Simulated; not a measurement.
All-electron atom: neutral darmstadtium in [Rn] 5f14 6d9 7s1 (a chosen configuration; the ground configuration is not known). Calculated with a radial shooting solver on a logarithmic mesh with Libxc functionals: scalar-relativistic Kohn-Sham, PBE, spin-unpolarised, spherical densities, finite nucleus; Fermi nuclear charge, rms radius 6.05 fm (estimated from 0.836 A^(1/3) + 0.57 fm); hard spherical wall at 20 bohr.

Local quantities along the radius. ELF = 1/(1 + alpha^2) is the electron localisation function; alpha = (tau - tau_W)/tau_unif compares the Pauli kinetic energy density with that of the uniform gas; r v_xc is r times the local exchange-correlation potential (hartree bohr); s = |grad rho|/(2 (3 pi^2)^(1/3) rho^(4/3)) is the reduced gradient; -r V(r) is the screened charge that the Kohn-Sham potential presents (atomic units). tau is taken from the large components.

r (bohr),ELF,alpha,r v_xc,s,-r V(r)
0.0009995,1.000,0.01815,-0.2122,0.9616,109.2
0.001365,0.999,0.02400,-0.2447,0.8577,108.8
0.001865,0.999,0.03354,-0.2841,0.7861,108.4
0.002548,0.997,0.05037,-0.3293,0.7449,107.8
0.003482,0.993,0.08290,-0.3777,0.7327,107.0
0.004756,0.977,0.1527,-0.4246,0.7481,105.9
0.006498,0.909,0.3172,-0.4641,0.7807,104.5
0.008949,0.662,0.7145,-0.4928,0.7836,102.7
0.01223,0.373,1.298,-0.5138,0.6420,100.4
0.0167,0.379,1.279,-0.5759,0.3786,97.51
0.02282,0.632,0.7624,-0.7233,0.2864,93.92
0.03117,0.754,0.5709,-0.8498,0.3757,89.45
0.04258,0.576,0.8583,-0.8884,0.4792,84.02
0.05818,0.348,1.369,-0.9022,0.3251,77.55
0.07948,0.594,0.8272,-1.125,0.2010,70.17
0.1086,0.660,0.7181,-1.249,0.3683,61.84
0.1495,0.339,1.397,-1.176,0.3251,52.55
0.2043,0.611,0.7980,-1.446,0.1800,43.33
0.2791,0.639,0.7519,-1.488,0.4399,34.33
0.3813,0.290,1.564,-1.242,0.3739,26.00
0.5209,0.630,0.7656,-1.501,0.2437,18.67
0.7116,0.540,0.9237,-1.463,0.4475,12.37
0.9721,0.450,1.105,-1.324,0.4804,7.720
1.328,0.539,0.9239,-1.251,0.5509,4.567
1.814,0.463,1.078,-1.114,0.7103,2.564
2.499,0.353,1.355,-0.9477,0.9804,1.430
3.413,0.197,2.017,-0.7188,1.631,0.8330
4.663,0.046,4.530,-0.5114,3.269,0.5280
6.371,0.003,17.31,-0.3396,8.347,0.3408
8.704,0.000,131.6,-0.1384,29.11,0.1384

On this mesh the ELF has minima near r = 0.014, 0.058, 0.15, 0.38, 0.97 bohr, which separate the shells, and maxima near 0.031 (0.75), 0.093 (0.69), 0.24 (0.70), 0.61 (0.63), 1.3 (0.54).

Time and hardware: the calculation behind this took 0.23 s of wall time on one thread (processor not recorded).
